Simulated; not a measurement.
A nudged elastic band was laid between two geometries of GaH3 + H3P (8 atoms, charge 0, multiplicity 1).

Level of theory: RKS PBE0-D4/def2-SVP.

```
movable images  : 5
climbing image  : yes
spring          : 5.0 eV/Å²
optimiser       : quadratic models (default)
start path      : through a guess of the saddle point
force threshold : 0.05 eV/Å
iteration limit : 60
end points      : relaxed
```

Image 0:

```xyz
8
Properties=species:S:1:pos:R:3
Ga 0.023 0.096 0.103
H -0.065 0.747 1.533
H 1.422 -0.070 -0.592
H -1.296 -0.225 -0.687
P 0.187 -3.015 1.199
H -0.654 -2.800 0.066
H 1.379 -2.627 0.518
H -0.047 -1.715 1.763
```

Image 6:

```xyz
8
Properties=species:S:1:pos:R:3
Ga 0.120 -0.703 -0.091
H -0.169 0.633 1.872
H 1.429 0.142 -0.281
H -1.283 -0.157 -0.535
P 0.257 -2.844 0.809
H -0.637 -3.423 -0.142
H 1.441 -3.191 0.089
H -0.209 -0.068 2.182
```

**Question.** What changes between the two ends?

**Answer.** Bonds broken: Ga1–H2, P5–H8. Bonds formed: Ga1–P5, H2–H8. GaH3 + H3P becomes GaH4P + H2.

**Question.** Give the energies along the band, and the barrier.

**Answer.** The forces met the threshold. The highest image is number 3 of 0 to 6, 21.4 kcal/mol above the first end and 26.7 kcal/mol above the last; the last end lies 5.3 kcal/mol below the first. A vibrational analysis at the climbing image gives one clearly imaginary mode, 1171i cm⁻¹: a first-order saddle point. The orbitals stay closed-shell, which can raise the energy where a bond breaks towards radicals; this wasn't checked here.

```
image  path coordinate (Å)  energy (kcal/mol)  Ga1–H2 (Å)  P5–H8 (Å)  Ga1–P5 (Å)
    0                 0.00                0.0        1.57       1.44        3.30
    1                 0.42                1.2        1.58       1.45        3.14
    2                 0.83                9.9        1.61       1.53        2.88
    3                 1.25               21.4        1.72       1.79        2.65
    4                 1.81                4.9        1.99       2.21        2.40
    5                 2.37               -4.0        2.24       2.68        2.34
    6                 2.92               -5.3        2.39       3.13        2.33
```

**Question.** What is the geometry of the highest image?

**Answer.** 
```xyz
8
Properties=species:S:1:pos:R:3
Ga 0.048 -0.278 0.000
H -0.068 0.168 1.656
H 1.483 0.043 -0.488
H -1.382 -0.159 -0.586
P 0.129 -2.662 1.163
H -0.647 -3.000 0.017
H 1.396 -2.779 0.524
H -0.010 -0.942 1.618
```

**Question.** What are the harmonic wavenumbers there?

**Answer.** 1171i, 110, 249, 416, 524, 565, 640, 684, 704, 992, 1077, 1159, 1560, 1703, 2038, 2057, 2429, 2452 cm⁻¹.

The band took 9 iterations and roughly 60 core-seconds.

The run took 63 s on 1 thread of AMD EPYC 9R45 96-Core Processor (Zen 5), with other jobs on the host, peak memory 0.18 GiB.
